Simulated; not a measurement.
Gas-phase electronic energies from the program, PBE0-D4/def2-TZVP geometries. CBS: MP2 limit from def2 TZ/QZ plus the TZ coupled-cluster correction, frozen cores. Functionals use def2-TZVPP. B3LYP here is the variant with VWN-RPA as its local correlation; programs differ in this. HSE06 is defined as in plane-wave codes. def2 core potentials past Kr. For Br, In outer-core shells are correlated without core-valence functions, which leaves a few kJ/mol of doubt a bond. Scalar relativity is left out up to krypton. One conformer a species, not always the lowest.

Consider the redistribution: `[NH2][In]([NH2])[Br]` + `[CH3][ZnH]` → `[NH2][InH][Br]` + `N[CH2][ZnH]`.

| level | ΔE (kcal/mol) | difference from CCSD(T)/CBS |
| --- | --- | --- |
| LDA (SPW92) | 21.9 | -5.2 |
| PBE-D4 | 23.9 | -3.2 |
| revPBE-D4 | 23.3 | -3.8 |
| BLYP-D4 | 24.5 | -2.6 |
| r2SCAN-D4 | 25.4 | -1.7 |
| PBE0-D4 | 23.8 | -3.3 |
| r2SCANh-D4 | 25.1 | -2.0 |
| r2SCAN0-D4 | 24.8 | -2.3 |
| HSE06-D4 | 23.8 | -3.3 |
| BHLYP-D4 | 24.4 | -2.7 |
| CAM-B3LYP-D4 | 24.1 | -3.0 |
| ωB97X-V | 24.0 | -3.1 |
| ωB97M-V | 24.3 | -2.8 |
| B2PLYP | 26.0 | -1.1 |
| PBE-QIDH | 25.4 | -1.7 |
| PBE | 23.9 | -3.2 |
| revPBE | 24.2 | -2.9 |
| BLYP | 24.7 | -2.4 |
| r2SCAN | 25.3 | -1.8 |
| PBE0 | 23.7 | -3.4 |
| B3LYP | 24.3 | -2.8 |
| r2SCANh | 25.1 | -2.0 |
| r2SCAN0 | 24.7 | -2.4 |
| HSE06 | 23.7 | -3.4 |
| BHLYP | 24.1 | -3.0 |
| CAM-B3LYP | 23.9 | -3.2 |
| LC-ωPBE | 24.0 | -3.1 |
| RPA@PBE/def2-TZVPP | 24.8 | -2.3 |
| HF/def2-SVP | 19.7 | -7.4 |
| MP2/def2-SVP | 24.3 | -2.8 |
| CCSD/def2-SVP | 21.8 | -5.3 |
| CCSD(T)/def2-SVP | 22.1 | -5.0 |
| HF/def2-TZVPP | 23.5 | -3.6 |
| MP2/def2-TZVPP | 28.2 | 1.1 |
| CCSD/def2-TZVPP | 25.5 | -1.6 |
| CCSD(T)/def2-TZVPP | 26.1 | -1.0 |
| SCS-MP2/def2-QZVPP | 27.5 | 0.4 |
| HF/CBS(def2) | 23.6 | -3.5 |
| MP2/CBS(def2) | 29.2 | 2.1 |
| CCSD/CBS(def2) | 26.5 | -0.6 |
| CCSD(T)/CBS | 27.1 | 0 |

Largest T1 diagnostic among the species: 0.014.

In def2-TZVPP, CCSD(T) changes the Hartree–Fock value by +2.6 kcal/mol (the triples alone add +0.6 kcal/mol) and MP2 by +4.7 kcal/mol. At CCSD(T), def2-SVP lies −5.0 kcal/mol from the extrapolated value and def2-TZVPP −1.0 kcal/mol.

Wall-clock times of runs on species here (6 to 8 atoms): revPBE-D4/def2-TZVPP single point (4 runs), 0.75 to 2.2 s each; BHLYP-D4/def2-TZVPP single point (4 runs), 0.95 to 3.3 s each; r2SCANh-D4/def2-TZVPP single point (4 runs), 1.8 to 5.5 s each; B3LYP-D4/def2-TZVPP single point (4 runs), 1.4 to 4.9 s each; wB97M-V/def2-TZVPP single point (4 runs), 3.4 to 12 s each; PBE0-D4/def2-TZVP vibrational analysis (4 runs), 20 s to 1.8 min each. They ran on 2 to 4 threads of Arm Neoverse V2 (where recorded). Some hosts were shared with other jobs. The program was a development build.
